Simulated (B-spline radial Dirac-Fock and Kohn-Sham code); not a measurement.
## Atomic SCF run for Pa

ΔSCF core binding energies without Breit or QED terms, calculated with an atomic code on a B-spline grid.

Input (task.json):

```json
{"items": [{"Z": 91, "q": 0, "cfg": [[1, 0, 2], [2, 0, 2], [2, 1, 6], [3, 0, 2], [3, 1, 6], [3, 2, 10], [4, 0, 2], [4, 1, 6], [4, 2, 10], [4, 3, 14], [5, 0, 2], [5, 1, 6], [5, 2, 10], [5, 3, 2], [6, 0, 2], [6, 1, 6], [6, 2, 1], [7, 0, 2]], "A": 231, "rrms": 5.6995, "do": "settings", "holes": ["K", "L3", "M5"],
  "settings": [{"rel": "dirac", "method": "hf", "nuc": "fermi", "radius_factor": 0.5, "rmax": 45.0, "h": 0.3, "order": 8, "points": 10, "c_factor": 1.0, "maxit": 60, "damp": 0.5, "ndamp": 3, "tol": 1e-08}]}]}
```

Command: `python xray2_run.py task.json out`

Ground-state iterations:

```
iter   energy (Ha)        error
   1   -27280.29104782  3.32e+00
   2   -27283.21883742  1.97e-01
   3   -27284.10993806  6.91e-02
   4   -27284.21802395  2.85e-02
   5   -27284.23570699  9.19e-03
   6   -27284.23842899  3.56e-03
   7   -27284.23876835  9.75e-04
   8   -27284.23883345  6.76e-04
   9   -27284.23886133  1.26e-04
  10   -27284.23886203  2.25e-05
  11   -27284.23886207  3.71e-06
  12   -27284.23886207  6.83e-07
```

The ground state converged in 12 iterations, with total energy -27284.23886 Ha, virial ratio 1.82117 and highest orbital energy -4.96 eV. ΔSCF binding energies: K (1s) 113413.1 eV, L3 (2p3/2) 16790.6 eV, M5 (3d5/2) 3453.1 eV.
